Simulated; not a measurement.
Results of a calculation; reference values are marked as such.
Question: Ionisation of the fermium ion Fm+, [Rn] 5f12 7s1, to [Rn] 5f12 as the strength of local exchange is varied. Level of theory: Dirac Kohn-Sham, Slater X-alpha exchange (alpha = 2/3 is LDA exchange), no correlation, spin-unpolarised, spherical densities, finite nucleus; open shells fill j = l - 1/2 first; Fermi nuclear charge, rms radius 5.89 fm (estimated from 0.836 A^(1/3) + 0.57 fm) (a radial shooting solver on a logarithmic mesh with Libxc functionals).

| alpha | E(Fm+) (hartree) | exchange (hartree) | IE (eV) | -e of the level emptied (eV) | <r> of it (bohr) |
|---|---|---|---|---|---|
| 0.56 | -34768.1579 | -446.4147 | 11.347 | 8.346 (7s1/2) | 3.614 |
| 0.667 | -34853.5674 | -533.1128 | 11.935 | 8.927 (7s1/2) | 3.529 |
| 0.739 | -34911.1656 | -591.7021 | 12.342 | 9.333 (7s1/2) | 3.473 |
| 0.76 | -34927.9842 | -608.8286 | 12.462 | 9.454 (7s1/2) | 3.457 |
| 0.778 | -34942.4070 | -623.5220 | 12.566 | 9.558 (7s1/2) | 3.444 |
| 0.88 | -35024.2557 | -707.0215 | 13.164 | 10.160 (7s1/2) | 3.369 |
| ? | -34953.6291 | -634.9588 | 12.647 | 9.639 (7s1/2) | 3.433 |

Which alpha was used in the last row?

Answer: alpha = 0.792. NIST Atomic Spectra Database: 12.4 +/- 0.4 eV (semi-empirical). The Delta-SCF value meets it near alpha = 0.75. Spin polarisation and multiplet splitting are left out, so open shells lie too high by an amount that depends on their filling.

Beside tabulated values, note that spin-unpolarised runs miss the spin-polarisation part of the exchange energy of open shells.

Run times: 14 timed runs behind this took 0.25 to 0.28 s of wall time each (median 0.27 s), on one thread (processor not recorded).
